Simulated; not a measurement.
Stretching the C3–H4 bond in CH4Be (SMILES [BeH][CH3]) (multiplicity 1 held, fragments rigid). Energies count from the point at 1.095 Å.
Geometry at that point (charge 0, multiplicity 1):
```xyz
6

Be    -0.9385    -0.4948    -0.1342
H     -2.1072    -1.1109    -0.3012
C      0.5312     0.2800     0.0759
H      1.0155    -0.0062     1.0158
H      0.4218     1.3697     0.0949
H      1.2371     0.0463    -0.7283
```

R- and RO- levels are restricted; in cc, def2 and unpolarised 6-31G sets they are followed outwards from rest. U- levels take the lowest unrestricted solution at each point, which mixes spins at long bonds. Active spaces are followed from a long bond inwards. Levels need not reach the same state.

Cores are frozen in the correlated methods.

Codes used: the program. Each number belongs to the level named beside it.

```tsv
level	energy at R = 3.505 Å (eV)
R-MP2/cc-pVDZ	(withheld)
U-MP2/cc-pVDZ	4.643
R-SCS-MP2/cc-pVDZ	(withheld)
R-CCSD(T)/cc-pVDZ	4.158
U-CCSD(T)/cc-pVDZ	4.659
R-CCSDT/cc-pVDZ	4.660
R-CCSDT(Q)/cc-pVDZ	4.616
FIC-MRCISD on CASSCF(2,2)/cc-pVDZ	4.587
FIC-MRCISD+Q on CASSCF(2,2)/cc-pVDZ	4.624
```

Task: Fill in the missing entries.

Result: 
- R-MP2/cc-pVDZ, energy at R = 3.505 Å (eV): 6.371
- R-SCS-MP2/cc-pVDZ, energy at R = 3.505 Å (eV): 6.035

At this long bond R-MP2 and R-SCS-MP2 end too high and R-CCSD(T) falls too low (4.158 eV, against 4.624 eV from FIC-MRCISD+Q): these are failures of perturbation theory on a restricted determinant, not the true energy of the stretched bond.

Doubts at one or more of the structures used: a restricted determinant that unrestricted orbitals would lower (R-MP2/cc-pVDZ, R-SCS-MP2/cc-pVDZ, R-CCSD(T)/cc-pVDZ, R-CCSDT/cc-pVDZ, R-CCSDT(Q)/cc-pVDZ); a spin-contaminated determinant (U-MP2/cc-pVDZ, U-CCSD(T)/cc-pVDZ); other coupled-cluster roots lie near (R-CCSD(T)/cc-pVDZ, R-CCSDT/cc-pVDZ, R-CCSDT(Q)/cc-pVDZ); T1 above 0.05 (R-CCSD(T)/cc-pVDZ, R-CCSDT/cc-pVDZ, R-CCSDT(Q)/cc-pVDZ).
